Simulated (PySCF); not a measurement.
ClLi, charge +1, doublet, geometry from GFN2-xTB (such geometries of metal compounds can be far from the true shape) (a state made from the parent by changing its charge; the spin is typed, not shown lowest).

Input for PySCF:
```python
from pyscf import gto, scf

mol = gto.Mole()
mol.atom = '''
    Li   -0.000000   -0.000000   -1.950784
    Cl    0.000000    0.000000    0.344256
'''
mol.basis = '6-311g**'
mol.charge = 1
mol.spin = 1
mol.verbose = 3
mol.build()

mf = scf.UHF(mol)
mf.kernel()
```

Problem. Predict the total energy from HF/6-311G** (PySCF).

Solution. -466.723365 Ha

Problem. Estimate the Mulliken (on the basis functions themselves) charges in atom order that HF/6-311G** returns for this input.

Solution. Li1 0.84, Cl2 0.16

Problem. Predict the <S^2> from HF/6-311G**.

Solution. 0.756

These values belong to the state on which the SCF converged, which isn't shown to be the lowest.
